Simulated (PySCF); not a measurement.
Spectrum to structure. Computed with PySCF, TDDFT CAM-B3LYP/def2-SVPD, vertical, gas phase, core orbitals frozen in the response. Geometries: PBE0-D3(BJ)/def2-SVP, one conformer each. Relativistic effects are left out although some hold elements past zinc.

| state | λ (nm) | f |
| --- | --- | --- |
| S1 | 203.6 | 0.064 |
| S2 | 189.5 | 0.048 |
| S3 | 182.1 | 0.048 |
| S4 | 176.7 | 0.038 |
| S5 | 173.4 | 0.049 |
| S6 | 168.1 | 0.017 |
| S7 | 164.3 | 0.048 |
| S8 | 163.9 | 0.0065 |
| S9 | 156.3 | 0.086 |
| S10 | 156.1 | 0.030 |

Triplets computed (Tamm–Dancoff): 5.41, 6.28, 6.41, 6.57 eV.

Orbital energies (eV): HOMO-3 -10.58, HOMO-2 -10.29, HOMO-1 -9.17, HOMO -8.02, LUMO 1.03, LUMO+1 1.17, LUMO+2 1.65.

Question: Which structure fits?
A. `CCOC(F)F`
B. `O=C1C=CC=CO1`
C. `CO[C@H]1C[CH2][GeH2]1`

Answer: C. Its S1 lies at 6.09 eV; the nearest of the others has S1 at 4.61 eV. S1 is HOMO→LUMO (85%). Löwdin shares by element: HOMO oxygen 35%, carbon 22% or more, germanium 17%, hydrogen 5% or more (atoms not listed hold the other 22%); LUMO germanium 30%, carbon 19% or more, hydrogen 9% or more (atoms not listed hold the other 42%). At the same level the other candidates give, for their lowest levels:
- `O=c1cccco1`: 269 nm (f 0.138); 243 nm (f 0.000); 195 nm (f 0.127); 189 nm (f 0.001); 189 nm (f 0.003); T1 2.89 eV; HOMO -8.35, LUMO -0.83 eV
- `CCOC(F)F`: 147 nm (f 0.024); 136 nm (f 0.030); 132 nm (f 0.026); 129 nm (f 0.040); 126 nm (f 0.021); T1 8.19 eV; HOMO -10.32, LUMO 1.24 eV

The values belong to the conformer `[CH3:1][O:2][C@H:3]1[CH2:4][CH2:5][GeH2:6]1`: C1–O2–C3–C4 -179°.

Time and hardware: 3 timed runs behind this (TDDFT CAM-B3LYP/def2-SVPD; inputs of 11 to 16 atoms) took 54 s to 2.9 min of wall time each, on one thread (processor not recorded).
